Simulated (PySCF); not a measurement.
Excitation energy of Lr by level of theory

Lr [Rn] 5f14 7s2 7p1 (2P) → Lr [Rn] 5f14 6d1 7s1 7p1 (high-spin determinant), as a difference of total energies. Calculation: PySCF 2.14, in cc-pVDZ-X2C; the spin-free X2C one-electron Hamiltonian (Gaussian nucleus). Correlated levels: valence: [Xe] 4f14 5d10 frozen. The calculations carry no spin-orbit coupling.

| method | excitation energy (cm⁻¹) |
| --- | --- |
| UHF | 17538 |
| MP2 (valence) | 24274 |
| SCS-MP2 (valence) | 25491 |
| CCSD (valence) | 24417 |
| CCSD(T) (valence) | 25115 |

A first-order spin-orbit estimate (lowest level to lowest level, LS coupling) adds -0.202 eV.

One determinant can mix LS terms or lose the atom's symmetry, so its energy needn't be that of a pure term.
